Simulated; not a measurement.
**A barrier at the coupled-cluster level**

Start structure (CH$_{9}$NOSi, closed shell), relaxed at PBE0-D4/def2-TZVP:

Si1  (-1.190, 0.159, -0.502)
O2  (0.221, 0.464, 0.289)
C3  (1.481, 0.151, -0.252)
H4  (-2.212, 0.710, 0.414)
H5  (-1.155, 0.830, -1.830)
N6  (-1.531, -1.477, -0.839)
H7  (0.804, 1.384, 2.551)
H8  (1.129, 1.627, 3.179)
H9  (1.632, 0.632, -1.227)
H10  (1.607, -0.931, -0.375)
H11  (2.250, 0.513, 0.432)
H12  (-1.283, -1.909, -1.712)
H13  (-1.753, -2.152, -0.127)
(Å)

The step: CH₇NOSi ([CH3][O][SiH2][NH2]) + H₂ → SiNH₅ ([NH2][SiH3]) + CH₄O ([CH3][OH]); bonds formed: Si1–H8, O2–H7; bonds broken: Si1–O2, H7–H8. Basis: def2-TZVPP and def2-QZVPP; cores frozen in the correlated methods. Extrapolation: Hartree–Fock as exp(−7.88 √X), correlation as X^−2.97. Energies below are by CCSD(T) at an estimated basis limit (MP2 extrapolated from triple and quadruple zeta, plus CCSD(T) − MP2 in triple zeta).

**Question.** What are the electronic barrier and the energy of the step, from the start structure to the end structure? (Judge from chemistry; the value comes from the calculation.)

**Answer.** The calculation gives: Barrier 2.381 eV; step energy 0.814 eV (uphill); reverse barrier, their difference, 1.567 eV. Barrier and step energy count from the start structure, the reverse barrier from the end structure.

The saddle point: One imaginary mode of 1258i cm⁻¹.
| pair | start (Å) | saddle (Å) | end (Å) |
| --- | --- | --- | --- |
| Si1–H8 | 4.59 | 1.78 | 1.49 |
| O2–H7 | 2.51 | 1.17 | 0.96 |
| Si1–O2 | 1.65 | 1.89 | 3.10 |
| H7–H8 | 0.75 | 1.07 | 3.27 |

Zero-point energy (harmonic, PBE0-D4): ZPE is 2.659 eV at the start and 2.728 eV at the saddle, so the barrier goes from 2.381 to 2.450 eV.

No T1 diagnostic of these runs exceeds 0.012.

Labels in which every atom is bracketed show which atoms are joined, not bond orders.

For scale, one of the runs: CCSD(T)/def2-TZVPP, 261 basis functions, launched by `dft run in.yaml --threads 4 --pin off --events-out ev --progress --plain --max-ram 9574MiB`. The run took 3.4 min on 4 CPU threads of an Intel Xeon (shared host), with 6.3 GiB of host memory at its peak.
